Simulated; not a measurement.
This geometry of C₂H₈AlNO (13 atoms, charge 0, multiplicity 1) is a first-order saddle point.

The calculation used RHF/6-31G* in the program.

```xyz
13
Properties=species:S:1:pos:R:3
C -1.480 0.327 -0.198
N -0.336 -0.374 0.406
C 0.998 -0.516 -0.394
O 0.898 -0.106 -1.708
Al 1.253 0.620 1.181
H -1.301 0.515 -1.246
H -1.652 1.276 0.291
H -2.374 -0.276 -0.099
H -0.622 -1.254 0.785
H 1.261 -1.565 -0.323
H 0.511 -0.786 -2.244
H 1.843 -0.081 2.482
H 1.023 2.185 1.082
```

Task: Which two structures does it join? (They come from a converged band through this point; their orientation in space is the band's.)

Result: No bond is made or broken. The dihedral H8–C1–N2–Al5 goes from 144 to -95°. The two ends are copies of one structure, up to a mirror image or an exchange of like atoms.

Initial state:

```xyz
13
Properties=species:S:1:pos:R:3
C -1.424 0.483 -0.001
N -0.271 -0.223 0.558
C 0.810 -0.734 -0.428
O 0.433 -0.615 -1.753
Al 1.541 0.676 0.723
H -1.087 1.281 -0.644
H -2.000 0.909 0.811
H -2.064 -0.175 -0.579
H -0.573 -0.938 1.192
H 0.997 -1.765 -0.154
H -0.139 -1.328 -2.005
H 2.348 0.198 2.007
H 1.449 2.198 0.288
```

Final state:

```xyz
13
Properties=species:S:1:pos:R:3
C -1.461 0.233 -0.270
N -0.329 -0.420 0.388
C 1.029 -0.436 -0.359
O 0.934 0.015 -1.662
Al 1.151 0.659 1.264
H -1.793 -0.313 -1.146
H -1.180 1.229 -0.576
H -2.282 0.303 0.433
H -0.593 -1.330 0.714
H 1.379 -1.461 -0.312
H 0.609 -0.669 -2.233
H 1.742 -0.051 2.558
H 0.814 2.208 1.215
```

Task: How far does it lie above each of them?

Result: 0.123 eV above the first and 0.123 eV above the second. This is the barrier of this one path; another mechanism may lie lower.

The run took 2.5 min on 1 thread of Arm Neoverse V2, with other jobs on the host, peak memory 0.18 GiB.
